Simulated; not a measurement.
Computed with an electronic-structure code on PBE0-D4/def2-TZVP structures; ΔE is electronic, products minus reactants. CBS: MP2 limit from def2 TZ/QZ plus the TZ coupled-cluster correction, frozen cores. This one scheme is used for every species. Functionals use def2-TZVPP. HSE06 is defined as in plane-wave codes. Each species was taken in one conformer, which may not be the lowest.

Consider the ligand exchange at the Si–C bond: `O=C[SiH](O)O` + NH₃ → `N[SiH](O)O` + `C=O`.

`O=C[SiH](O)O`:

```xyz
9

O    -0.633    1.480   -1.334
C    -0.133    0.376   -1.309
Si    0.487   -0.298    0.387
O    -0.270   -1.690    0.788
O     0.149    0.941    1.393
H    -0.067   -0.204   -2.258
H     1.924   -0.641    0.357
H    -1.194   -1.648    1.042
H    -0.263    1.683    0.933
```

NH₃:

Cartesian coordinates in Å:
```
N -0.036 -0.112 0.256
H 0.038 0.898 0.293
H 0.806 -0.455 -0.188
H -0.808 -0.331 -0.361
```

`N[SiH](O)O`:

```xyz
9

N     0.993   -0.225   -0.739
Si   -0.317    0.457    0.132
O     0.025    0.290    1.726
O    -1.682   -0.284   -0.393
H     0.921   -0.339   -1.738
H     1.938    0.000   -0.474
H    -0.594    1.896   -0.034
H     0.365   -0.559    2.013
H    -1.650   -1.236   -0.494
```

`C=O`:

```xyz
4

C     0.000   -0.004   -0.003
O     0.061    0.892    0.786
H     0.822   -0.215   -0.717
H    -0.882   -0.673   -0.066
```

CCSD(T)/CBS gives -0.85 eV.

(1) Another level gave -0.85 eV. Which?
A. r2SCANh/def2-TZVPP
B. SCS-MP2/def2-TZVPP
C. HSE06-D4/def2-TZVPP
D. revPBE/def2-TZVPP

Largest T1 diagnostic among the species: 0.015.

Results:

(1) A. r2SCANh -0.85, revPBE -0.74, SCS-MP2/def2-TZVPP -0.90, HSE06-D4 -0.80 eV.

In def2-TZVPP, CCSD(T) changes the Hartree–Fock value by +0.13 eV (the triples alone add +0.03 eV) and MP2 changes it by +0.09 eV. From r2SCAN to r2SCAN0 (25 % exact exchange), in def2-TZVPP and without D4, ΔE moves by −0.04 eV. Leaving LDA and LC-ωPBE aside and taking each functional with its dispersion term where it has one, the values, not all of them listed here, spread over 0.17 eV, from BHLYP-D4 to PBE-D4.

CCSD(T)/CBS has its own doubt, a few kJ/mol and more with outer-core shells, so smaller differences from it don't rank the levels.

Wall times of runs on species here (4 to 9 atoms): HSE06-D4/def2-TZVPP single point, 0.45 s on 2 threads; PBE0-D4/def2-TZVPP single point (4 runs), 0.35 to 3.1 s each on 2 threads; BHLYP-D4/def2-TZVPP single point (4 runs), 0.35 to 3.3 s each on 2 threads; CCSD(T)/def2-TZVPP single point (4 runs), 1 s to 2.3 min each on 2 threads, plus one NVIDIA H100 GPU for one of the runs; PBE0-D4/def2-TZVP relaxation (4 runs), 2.4 to 40 s each on 2 threads; PBE0-D4/def2-TZVP vibrational analysis (4 runs), 4 s to 2.1 min each on 2 threads. They ran on AMD EPYC 7R13 or Arm Neoverse V2 (where recorded). Some hosts and some GPUs were shared with other jobs. The program was a development build.
